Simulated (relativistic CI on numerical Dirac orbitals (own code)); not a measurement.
Sg12+: sensitivity of the levels to the model

Base calculation: Dirac-Coulomb-Breit CI, separate exchange-only KLI orbitals for each configuration, a model potential for QED, unscaled Slater integrals.

Configuration list (outside the closed core [Xe] 4f14 5d10): 5f⁸6s²6p⁶, 5f⁹6s²6p⁵, 5f¹⁰6s6p⁵. Levels of other configurations are missing.

Variants: (1) valence Slater integrals scaled by 0.9; (2) one mean potential for all configurations. Shifts of the energy above 5f⁹6s²6p⁵ ⁷I9, in cm⁻¹, for the lowest level and the first level of each name with at least 55 % of one term (blank where a level changes its place among those of its configuration and J or its character, or is not in the variant):

```
         Level     Base     Δ(1)   Δ(2)
 5f⁹6s²6p⁵ ⁷I9      0.0      0.0    0.0
 5f⁹6s²6p⁵ ⁷I8  26808.8   +181.6  -54.1
5f⁹6s²6p⁵ ⁵M11  45605.5  -2206.6  -21.5
5f⁹6s²6p⁵ ⁵N12  57347.3  -3292.4  -16.7
```

At this charge energies of transitions that change n are usually good to better than 1 %, and those within a shell (Δn = 0) to a few per cent. Terms inside the open d or f shell come out 10 to 20 % too wide with unscaled integrals. Levels and lines within the n = 5 or 6 shells can be off by up to 10 % or somewhat more, and those that change n by about 2 %, since core polarisation is missing. The computed lowest level isn't the tabulated ground level, which NIST ASD gives as 5f8 7F6.

Ionisation energy from the two ground configurations alone: base 250.352 eV; valence Slater integrals scaled by 0.9 250.656 eV. The NIST ASD value (theoretical) is 251 eV.

LS names give the leading component of a level, which can be under half, so a name can repeat, a term be missing and a line seem to break the LS rules.

Time and hardware: 3 timed runs behind this needed 2 to 2.6 s of wall time each, on one thread (processor not recorded).
